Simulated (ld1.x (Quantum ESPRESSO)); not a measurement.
**Pseudopotential generation for fluorine (F): RRKJ, BLYP, non-relativistic.**

ld1.x (Quantum ESPRESSO) 7.5 was run on this input:

```
&input
   title='F', zed=9., rel=0, dft='BLYP', iswitch=3,
   config='[He] 2s2 2p4',
   nld=2, rlderiv=1.75, eminld=-5.0, emaxld=5.0, deld=0.02
 /
 &inputp
   pseudotype=2, tm=.false., rho0=0.02, lloc=-1, rcloc=0.60,
   nlcc=.true., new_core_ps=.true., rcore=0.25,
   file_pseudopw='F.UPF', file_wfcaegen='ae.wfc', file_wfcncgen='nc.wfc', file_beta='beta', file_chi='chi'
 /
2
2S  1  0   2.00   0.00  0.50  0.50  0.0
2P  2  1   4.00   0.00  1.60  1.60  0.0
 &test
   configts(1)='2s2 2p4'
 /
```

Command:

```bash
ld1.x < F.in > F.out
```

Output (shortened: banner, matrices, multipoles, cross overlaps and the repeated all-electron block are left out):

```
[... start of the log left out ...]
     Encl =    -463.808680 Ry,    -231.904340 Ha,   -6310.438562 eV
     Eh   =      87.703095 Ry,      43.851547 Ha,    1193.261394 eV
     Exc  =     -19.580823 Ry,      -9.790411 Ha,    -266.410665 eV

     normalization and overlap integrals

     s(1S/1S) =  1.000000  <r> =   0.1765  <r2> =    0.0421  r(max) =   0.1139
     s(2S/2S) =  1.000000  <r> =   0.9637  <r2> =    1.1204  r(max) =   0.7522
     s(2P/2P) =  1.000000  <r> =   0.9839  <r2> =    1.2488  r(max) =   0.6806

     ------------------------ End of All-electron run ------------------------

     --------------------- Generating NC pseudopotential ---------------------

      Generating local potential from pseudized AE potential:
      Matching radius rcloc =   0.6000

      Local pseudo, rcloc= 0.593 Estimated cut-off energy=    66.83 Ry

      Computing core charge for nlcc:

       r > 0.25 : true rho core
      Core charge pseudized with two Bessel functions
      Integrated core pseudo-charge :   1.61
     Message from routine compute phi:
     negative determinant

      ld=   2.329328 f2ae 10.525897 faenor  0.098882
           0        1106        1105   99.760810183379817

 %%%%%%%%%%%%%%%%%%%%%%%%%%%%%%%%%%%%%%%%%%%%%%%%%%%%%%%%%%%%%%%%%%%%%%%%%%%%%%
     Error in routine compute_chi (1):
     n is too large
 %%%%%%%%%%%%%%%%%%%%%%%%%%%%%%%%%%%%%%%%%%%%%%%%%%%%%%%%%%%%%%%%%%%%%%%%%%%%%%

     stopping ...
```

The run stopped because the Bessel-function wave could not be built (negative determinant in compute_phi), and the routine for χ then failed on it.

The run took about 0.62 s on one core of a shared server CPU.
